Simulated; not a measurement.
Geometry (Å), basis cc-pVTZ:
```xyz
2

Ga     0.00000     0.00000    -0.38781
F      0.00000     0.00000     1.33579
```

Output of a run of the program:

```
WARN dft: RAYON_NUM_THREADS=1 ignored (pool sized by the plan → 1); use --threads N
Functional definition: HF
integrals: 0.02 GiB planned
343 factors; integrals over basis functions are off by at most 8.9e-1 eV
247 factors; integrals over basis functions are off by at most 1.3e2 eV
mean field: 0.14 GiB planned
mean field evaluation 1: about -55024.1566 eV, gradient 5.8e1 eV
mean field evaluation 2: about -55024.0468 eV, gradient 5.9e1 eV
mean field evaluation 4: about -55034.4951 eV, gradient 1.2e0 eV
mean field evaluation 8: about -55034.5215 eV, gradient 1.9e-6 eV
mean field evaluation 16: about -55026.6001 eV, gradient 1.7e0 eV
mean field evaluation 32: about -55034.5212 eV, gradient 1.3e-1 eV
mean field -55034.52149233 eV, -2022.4813611045 hartree, gradient 1.9e-6 eV, S^2 0.757824; 1 other end points of the search recorded, 0 dependent functions left out
15 core orbitals not correlated, not the lowest: weight in the atoms' cores, before any rotation towards them, 0.924 or more for the frozen orbitals, at most 0.072 for the correlated occupied ones
reference -55034.52149233 eV, -2022.4813611045 hartree; 5, 4 occupied and 53, 54 virtual orbitals, 247 factors
second order -7.83678008 eV of doubles, -0.00000000 eV of singles
Total energy: -55042.35827241 eV, -2022.7693574605 hartree
```

Q: Write an input that produces this run.

A: This is not unique; one that fits is 
```yaml
crystal:
  periodic: [false, false, false]
  atoms:
    - {symbol: Ga, position_ang: [-0.00000000, -0.00000000, -0.38781025]}
    - {symbol: F, position_ang: [0.00000000, 0.00000000, 1.33579087]}
basis:
  gaussian:
    orbitals: cc-pVTZ
    fitting: {mean_field: def2-universal-jkfit, correlation: cc-pVTZ-RIFIT.json}
total_charge: 1
magnetization: {spin_polarized: true, initial_magnetization: 1}
correlation: {method: mp2, electrons: outside_noble_gas}
``` A basis named .json is the Basis Set Exchange file of that set.

Keys are those of the program.
